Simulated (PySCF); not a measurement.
Task: Give a PBE0-D3(BJ)/def2-SVP geometry of `C[Se]/C1=C/CC/C=C\CC1`.

Result: 
```
atom  x, y, z in Å
C1     3.5574   -0.3101   -0.9170
Se2    2.4614    1.2679   -0.7037
C3     0.8671    0.5076    0.0039
C4     0.7039   -0.7987    0.2625
C5    -0.5667   -1.4293    0.7648
C6    -1.6837   -1.5576   -0.3022
C7    -2.7335   -0.4819   -0.2389
C8    -2.5663    0.8181   -0.5086
C9    -1.2907    1.4905   -0.9347
C10   -0.2063    1.5523    0.1692
H11    3.0820   -1.0214   -1.6066
H12    3.7439   -0.7884    0.0543
H13    4.5111    0.0275   -1.3447
H14    1.5316   -1.4861    0.0667
H15   -0.3198   -2.4329    1.1428
H16   -0.9650   -0.8691    1.6283
H17   -1.2142   -1.5717   -1.3017
H18   -2.1805   -2.5325   -0.1857
H19   -3.7326   -0.7997    0.0807
H20   -3.4399    1.4689   -0.3890
H21   -0.8620    0.9783   -1.8135
H22   -1.5252    2.5134   -1.2642
H23   -0.6801    1.4379    1.1583
H24    0.2576    2.5518    0.1718
```

Orientation and origin are arbitrary. Atoms count from 1 in this order. Of the pairs four or more bonds apart, C1···H14 is among the closest relative to their van der Waals radii: 2.54 Å, 88 % of the sum of Bondi's values. The C–C distances run from 1.338 Å (C7=C8, drawn double) to 1.550 Å (C5–C6, drawn single), a spread of 0.212 Å. The 8-membered ring C3–C4–C5–C6–C7–C8–C9–C10 has internal angles of 113.1° to 126.8° (sum 959°, against 1080° for a flat polygon); it is puckered, 0.31 Å rms from its mean plane, widest ring torsion 101°. The 2 C–Se bonds span 1.903 Å (Se2–C3, drawn single) to 1.933 Å (C1–Se2, drawn single), a spread of 0.030 Å.

Bonds between heavy atoms (Å): C1–Se2 1.933, Se2–C3 1.903, C3=C4 1.342, C4–C5 1.505, C5–C6 1.550, C6–C7 1.504, C7=C8 1.338, C8–C9 1.504, C9–C10 1.549, C3–C10 1.507.

Computed, not measured: PBE0-D3(BJ)/def2-SVP geometry optimisation, gas phase in PySCF 2.14.0.

Point group: C1 (no symmetry element, even within 0.4 Å). Stationary, but not proved a minimum. The numbers are those of one conformer (C1–Se2–C3–C4 1°, C3–C4–C5–C6 74°, C4–C5–C6–C7 -99°, C5–C6–C7–C8 67°, C7–C8–C9–C10 -69°).

Cost: the PBE0-D3(BJ)/def2-SVP geometry optimisation behind this (24 atoms in its input) took 4.1 min of wall time on one thread of Arm Neoverse V2, with a peak memory of 1.1 GiB. The host was shared, so the time is rough.
